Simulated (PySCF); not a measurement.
# The 37-electron isoelectronic series, spin-free X2C

All values are computed (PySCF 2.14, energy differences of UHF-based or UKS calculations, no spin-orbit coupling). Each ion has its own even-tempered basis scaled to its charge (18s14p8d4f3g for the first); frozen: [Ar] 3d10. Ionisation energies in eV.

```
  ion  configuration     UHF     LDA     PBE    PBE0  r2SCAN  MP2 (outer shells)  NIST (with spin-orbit, Breit and QED)
 U⁵⁵⁺  [Kr] 4d1 (2D)  3266.9  3270.0  3270.3  3269.9  3269.2              3266.7                           3301 ± 5 (t)
Np⁵⁶⁺  [Kr] 4d1 (2D)  3375.9  3379.0  3379.3  3378.9  3378.2              3375.7                           3413 ± 5 (t)
Pu⁵⁷⁺  [Kr] 4d1 (2D)  3487.3  3490.5  3490.7  3490.3  3489.6              3487.1                           3527 ± 6 (t)
Am⁵⁸⁺  [Kr] 4d1 (2D)  3599.9  3603.0  3603.4  3602.9  3602.2              3599.7                           3641 ± 6 (t)
Cm⁵⁹⁺  [Kr] 4d1 (2D)  3714.9  3718.1  3718.3  3717.9  3717.2              3714.6                           3758 ± 7 (t)
Bk⁶⁰⁺  [Kr] 4d1 (2D)  3831.1  3834.3  3834.6  3834.2  3833.4              3830.8                          3877 ± 10 (t)
Cf⁶¹⁺  [Kr] 4d1 (2D)  3949.1  3952.3  3952.6  3952.2  3951.4              3948.8                          3998 ± 12 (t)
Fm⁶³⁺  [Kr] 4d1 (2D)  4191.1  4194.3  4194.7  4194.3  4193.4              4190.8                          4245 ± 19 (t)
Md⁶⁴⁺  [Kr] 4d1 (2D)  4315.0  4318.3  4318.6  4318.2  4317.4              4314.7                          4371 ± 24 (t)
```

Question: Interpolate the row of Es⁶²⁺.

Answer: configuration [Kr] 4d1 (2D); UHF 4069.5; LDA 4072.7; PBE 4073.0; PBE0 4072.6; r2SCAN 4071.8; MP2 (outer shells) 4069.2; NIST (with spin-orbit, Breit and QED) 4120 ± 15 (t).

Each ion has its own basis, so a series isn't perfectly smooth.

NIST values marked (s) are semi-empirical, (t) theoretical. Open shells are high-spin determinants of the terms that Hund's rules give.

Spin-orbit coupling of the open shells is absent from the calculated values and included in NIST's; it grows fast with Z.
